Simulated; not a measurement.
Consider the ligand exchange at a B–C bond: `FB(F)c1ccccc1` + NH₃ → `NB(F)F` + `c1ccccc1`.

Calculated with an electronic-structure code (gas phase, PBE0-D4/def2-TZVP geometries, no zero-point term in ΔE). CBS: MP2 limit from def2 TZ/QZ plus the TZ coupled-cluster correction, frozen cores. This one scheme is used for every species. Functionals use def2-TZVPP. One conformer a species, not always the lowest.

CCSD(T)/CBS gives -20.3 kcal/mol.

(1) Another level gave -20.1 kcal/mol. Which?
A. B97M-V/def2-TZVPP
B. HF/def2-TZVPP
C. LC-ωPBE/def2-TZVPP
D. r2SCAN/def2-TZVPP

Largest T1 diagnostic among the species: 0.012.

Results:

(1) A. B97M-V -20.1, r2SCAN -21.2, LC-ωPBE -22.4, HF/def2-TZVPP -23.9 kcal/mol.

From r2SCAN to r2SCAN0 (25 % exact exchange), in def2-TZVPP and without D4, ΔE moves by −0.7 kcal/mol. The D4 term adds +1.3 kcal/mol with B3LYP and +0.8 kcal/mol with PBE0; it sums over pairs of atoms, weighted by their polarisabilities, and B3LYP, whose exchange is more repulsive, gets the larger term.

B3LYP here is the variant with VWN-RPA as its local correlation; programs differ in this.

CCSD(T)/CBS has its own doubt, a few kJ/mol and more with outer-core shells, so smaller differences from it don't rank the levels.

Wall-clock times of runs on species here: PBE0-D4/def2-TZVP vibrational analysis (3 runs), 7.5 s to 2.5 min each. They ran on 2 threads of AMD EPYC 7R13 (where recorded), plus one NVIDIA H100 GPU for one of the runs. Some shared hosts and GPUs; development build.
